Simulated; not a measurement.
Results of a calculation; reference values are marked as such.
Task: Cf LXXIV, configuration [Ar] 3d7. Level of theory: non-relativistic Kohn-Sham, PBE, spin-polarised, spherical densities, point nucleus; open shells are filled with parallel spins first (spin-orbit coupling, left out, can overturn this in heavy ions); relativity is left out, which matters for an element this heavy (a radial shooting solver on a logarithmic mesh with Libxc functionals). Some entries of the table are withheld. Estimate them.

| orbital | occ. | eigenvalue (hartree) | r(max) (bohr) | <r> (bohr) |
|---|---|---|---|---|
| 1s up | 1 | -4406.672 | 0.01024 | 0.01542 |
| 1s down | 1 | -4406.660 | 0.01024 | 0.01542 |
| 2s up | 1 | -931.7517 | 0.05520 | 0.06410 |
| 2s down | 1 | -930.9296 | 0.05518 | 0.06407 |
| 2p up | 3 | -910.6041 | 0.04268 | 0.05400 |
| 2p down | 3 | -910.0107 | 0.04266 | 0.05397 |
| 3s up | 1 | -365.0436 | 0.1455 | 0.1534 |
| 3s down | 1 | -364.3882 | 0.1456 | 0.1535 |
| 3p up | 3 | -355.6124 | 0.1358 | (1) |
| 3p down | 3 | -354.8846 | 0.1359 | (2) |
| 3d up | 5 | -339.1589 | 0.1049 | 0.1243 |
| 3d down | 2 | -338.1743 | 0.1050 | 0.1245 |

Result: 
(1) 3p up <r> (bohr): 0.1446
(2) 3p down <r> (bohr): 0.1448

Time and hardware: the run behind this took 0.11 s of wall time on one thread (processor not recorded).
